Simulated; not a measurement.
Cf, configuration [Xe] 4f14 5d10 5f10 6p6 7s2 6d2 (not the ground configuration).

All-electron calculation, non-relativistic Kohn-Sham, LDA (Slater exchange, Perdew-Wang correlation), spin-polarised, spherical densities, point nucleus; open shells are filled with parallel spins first (spin-orbit coupling, left out, can overturn this in heavy ions); relativity is left out, which matters for an element this heavy. Program: a radial shooting solver on a logarithmic mesh with Libxc functionals.

Energy parts (eV):
part                       energy
total                  -811134.39
kinetic                 810924.25
electron-nucleus      -1924632.30
Hartree                 315421.78
exchange-correlation    -12848.12

Orbitals (lengths in bohr, moments of r in powers of bohr; r(90%) holds 90 % of the orbital's charge):
orbital  occ.  eigenvalue (eV)  r(90%)
1s down     1        -114487.4  0.0274
1s up       1        -114487.4  0.0274
2s up       1        -20117.55  0.0986
2s down     1        -20117.43  0.0986
2p up       3        -19511.04  0.0874
2p down     3        -19510.96  0.0874
3s up       1        -5176.183   0.232
3s down     1        -5175.465   0.232
3p up       3        -4874.217   0.224
3p down     3        -4873.546   0.224
3d up       5        -4308.121   0.201
3d down     5        -4307.591   0.201
4s up       1        -1348.525   0.479
4s down     1        -1348.102   0.478
4p up       3        -1205.895   0.481
4p down     3        -1205.456   0.481
4d up       5        -938.5403   0.484
4d down     5        -938.0563   0.484
4f up       7        -565.2052   0.476
4f down     7        -564.5625   0.476
5s up       1        -297.5365   0.962
5s down     1        -295.1848   0.961
5p up       3        -240.0103    1.01
5p down     3        -237.5916    1.00
5d up       5        -138.0963    1.12
5d down     5        -135.5536    1.12
6s up       0         -43.5876    2.18
6s down     0         -41.4242    2.19
6p up       3         -27.4241    2.47
6p down     3         -25.4375    2.50
5f up       7         -19.1113    1.66
5f down     3         -16.5279    1.67
6d up       2          -5.1408    4.00
7s up       1          -4.2060    6.10
6d down     0          -3.7901    4.35
7s down     1          -3.6250    6.47
7p up       0          -1.6782    8.10
7p down     0          -1.3961    8.66

The highest occupied level is 7s down at -3.625 eV. The configuration is held as typed, so some empty levels lie below it. The spin density at the nucleus is -1.435 e/bohr^3 (1s -0.013, 2s -0.386, 3s -0.511, 4s -0.314, 5s -1.974, 7s 1.764). Virial ratio -V/T = 2.00026. Spin moment in Bohr magnetons: 6. The density falls to 0.001 e/bohr^3 at r = 5.40 bohr.

The run behind this needed 0.37 s on one thread (processor not recorded).
